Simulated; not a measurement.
The numbers below are computed, except where a source is named.
Correlation energies from several functionals, in hartree. Species: Ru26+ [Ar]; K [Ar] 4s1; Kr3+ [Ar] 3d10 4s2 4p3; Rg [Rn] 5f14 6d10 7s1; Br2+ [Ar] 3d10 4s2 4p3. Level of theory: non-relativistic Kohn-Sham, PBE, spin-polarised, spherical densities, point nucleus (a radial shooting solver on a logarithmic mesh with Libxc functionals). Every spin shell is full or empty, so the densities are truly spherical. Functionals are evaluated on that one density, not self-consistently.

functional	Ru26+	K	Kr3+	Rg	Br2+
PW92	-2.0401	-1.4889	-3.0856	-12.087	-3.0374
VWN5	-2.0484	-1.4958	-3.1004	-12.133	-3.0520
PZ	-2.0431	-1.4864	-3.0796	-12.103	-3.0315
Wigner	-0.99282	-0.94762	-1.6971	-6.0209	-1.6903
Chachiyo	-2.0213	-1.4628	-3.0401	-11.967	-2.9919
PBEsol	-1.0147	-0.84921	-1.8655	-8.1628	-1.8425
LYP	-0.91735	-0.78142	-1.6224	-6.1981	-1.6039
AM05	-1.8666	-1.3537	-2.8541	-11.469	-2.8080
TPSS	-0.87164	-0.73380	-1.6322	-7.3429	-1.6123
revTPSS	-0.88199	-0.75114	-1.6551	-7.3933	-1.6358
r2SCAN	-0.87202	-0.72931	-1.6469	-7.4001	-1.6274
B95	-1.2360	-0.85480	-1.9797	-9.1889	-1.9432
Tao-Mo	-0.81580	-0.67548	-1.5580	-7.2214	-1.5377

Run times: 5 timed runs behind this needed 0.18 to 0.54 s of wall time each (median 0.26 s), on one thread (processor not recorded).
